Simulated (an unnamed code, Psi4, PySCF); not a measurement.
bromotrifluoromethane (CBrF3), singlet, geometry from GFN2-xTB. Base run: PBE/def2-SVP in PySCF.

The PySCF input:
```python
from pyscf import gto, scf, dft

mol = gto.M(
    atom='''
F    -1.255211   -0.590163   -1.107334
C    -0.817884    0.019610   -0.022939
F    -1.315279   -0.587090    1.037016
F    -1.240675    1.268630   -0.036572
Br    1.120223   -0.026859    0.031418
''',
    basis='def2-svp',
    charge=0,
    spin=0,
    verbose=4,
)

mf = dft.RKS(mol)
mf.xc = 'pbe'
mf.kernel()
```

The same geometry, method and basis name were run in the unnamed code and Psi4 and PySCF, at each program's defaults and at the settings that a row names. The base is PySCF at its defaults. Differences at the defaults can come from grids, fitting, cores and function types together.

| code and settings | ΔE vs base (µEh) | basis functions | E (Eh) | SCF cycles | dipole (D) |
|---|---|---|---|---|---|
| PySCF, defaults (exact integrals, its default grid, spherical functions) | 0.0 | 88 | -2910.51246 | 9 | 0.11 |
| Psi4, defaults (density fitting with its default set, its default grid, spherical functions) | -105 | 88 | -2910.51256 | 8 | 0.11 |
| unnamed code, defaults (factorised integrals, its default grid, spherical functions) | -12.2 | 88 | -2910.51247 | - | - |
| PySCF, density fitting with def2-universal-jkfit | -116 | 88 | -2910.51257 | 9 | 0.11 |
| PySCF, fine grid | -9.1 | 88 | -2910.51247 | 9 | 0.11 |
| Psi4, exact integrals, spherical functions, fine grid | -8.2 | 88 | -2910.51247 | 11 | 0.11 |
| unnamed code, high accuracy | -9.4 | 88 | -2910.51247 | - | - |
